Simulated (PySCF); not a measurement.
## Calculated properties of `[GeH3][O][GeH2][CH]1CC1`

C₃H₁₀Ge₂O.
Bonds: Ge1–O2, O2–Ge3, Ge3–C4, C4–C5, C5–C6, C4–C6. Hydrogens: H7, H8, H9 on Ge1; H10, H11 on Ge3; H12 on C4; H13, H14 on C5; H15, H16 on C6.

Some functional groups and rings: cyclopropane ring.

PBE0-D3(BJ)/def2-SVP geometry optimisation, gas phase (PySCF):

| Item | Value |
| --- | --- |
| Point group | C1 |
| Rotational constants A, B, C | 2.484, 0.796, 0.653 GHz |

PBE0/def2-SVPD ground state, ΔSCF and vertical TDDFT (core frozen in the response) (PySCF):

| Item | Value |
| --- | --- |
| Dipole moment | 1.00 D |
| HOMO energy | -7.83 eV |
| LUMO energy | -0.22 eV |
| HOMO–LUMO gap | 7.61 eV |
| Lowest singlet excitation | 6.28 eV (198 nm, f = 0.004) |
| Strongest line among the 10 lowest singlet transitions | S7 at 7.67 eV (162 nm, f = 0.070) |
| Lowest triplet excitation (Tamm–Dancoff) | 5.94 eV |
| Static isotropic polarisability | 97.0 au |
| Vertical ionisation energy | 9.53 eV |
| Electronic spatial extent ⟨r²⟩ about the centre of nuclear charge | 1625 bohr² |

KT3/pcSseg-1 ground state and GIAO shieldings, non-relativistic (PySCF):

| Property | Result |
| --- | --- |
| 13C chemical shifts (computed TMS as zero) by class | 2.8 (C5/C6), 0.5 (C4) ppm |
| 1H chemical shifts (computed TMS as zero) by class | 5.12 (H10/H11), 4.98 (H7/H8/H9), 0.59 (H14/H16), 0.57 (H13/H15), -0.23 (H12) ppm |
| Isotropic shieldings of nuclei other than C and H, by class | 340 (O2), 1335 (Ge3), 1393 (Ge1) ppm |

**B3LYP/pcJ-1 Ge:pcSseg-1 indirect spin-spin coupling, non-relativistic, gas phase; spin–dipole term left out (PySCF)**

| Item | Value |
| --- | --- |
| Largest of the computed one-bond spin–spin couplings (means over like bonds) | 13C–1H +171.6 (C5–H13 and 1 like it), 13C–1H +169.7 (C5–H14 and 1 like it), 13C–1H +164.1 (C4–H12), 13C–13C +16.8 (C5–C6), 13C–13C +11.9 (C4–C5 and 1 like it) Hz |

From delta-SCF UKS SCAN, pcX-2 on the ionised atom, pcseg-1 elsewhere, spin-free X2C (PySCF):

| Property | Result |
| --- | --- |
| Core binding energies | C1s 290.2 (C4), C1s 290.5 (C5/C6), O1s 536.7 (O2) eV |

Monoisotopic mass (most abundant isotopes): 209.9155 u.

With B = h/(8π²I), that is 505.379 GHz u Å² over I, the principal moments of inertia are 203.4, 634.5 and 773.9 u Å² (most abundant isotopes); the inertial defect Ic − Ia − Ib is -64.0 u Å² (zero for a rigid planar frame, negative otherwise). The vertical singlet–triplet gap S1 − T1 is 0.34 eV (TDDFT singlet less Tamm–Dancoff triplet; S1: HOMO→LUMO, weight 0.93; T1: HOMO→LUMO, weight 0.85). The 10 singlets span 6.28 to 7.93 eV, and their oscillator strengths add up to 0.22. The polarisability is 14.37 Å³ as a volume (1 au = 0.148185 Å³), or 0.97 au for each of the 100 electrons. The dipole equals about 3.3 × 10⁻³⁰ C·m (1 D = 3.33564 × 10⁻³⁰ C·m).

One conformer (not necessarily the lowest) at the PBE0-D3(BJ)/def2-SVP geometry, without solvent or vibrations. Relativistic effects, spin–orbit coupling among them, are left out (core-ionisation runs apart) although an element past zinc is present. Atoms bound to Ge lack the heavy atom's spin–orbit term in their shielding, so their NMR values are less reliable. NMR classes are plain means over equivalent atoms (diastereotopic ones count apart unless rotation or inversion swaps them), as if these changed places fast; in this geometry the members of some classes differ.

For the TDDFT job (PBE0/def2-SVPD), the run took 5.4 min on Arm Neoverse V1, one thread, on a shared host.

Shape of the structure used: `[GeH3:1][O:2][GeH2:3][CH:4]1[CH2:5][CH2:6]1`: Ge1–O2–Ge3–C4 110°, O2–Ge3–C4–C5 28°.
